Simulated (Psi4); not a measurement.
Here is a job for Psi4.
```
memory 2 GB

molecule {
0 2
Cl   -1.45352168   -0.17545972    0.02679062
C     0.00415681    0.67484410    0.17960432
Cl    1.45267340   -0.16368506   -0.08471316
H    -0.01052010    1.71639671   -0.09294267
}

set {
  basis 6-31g*
  reference uhf
}

energy('mp2.5')
print_variables()
```

**Question.** What does this run give for the MP2 correlation energy, nuclear repulsion energy, number of basis functions, total energy, SCF-reference <S^2>?

**Answer.** 
| Item | Result |
|---|---|
| MP2 correlation energy | -0.3926 Eh |
| nuclear repulsion energy | 126.7935 Eh |
| number of basis functions | 55 |
| total energy | -957.764171 Ha |
| SCF-reference <S^2> | 0.764 |

These values belong to the state on which the SCF converged, which isn't shown to be the lowest.
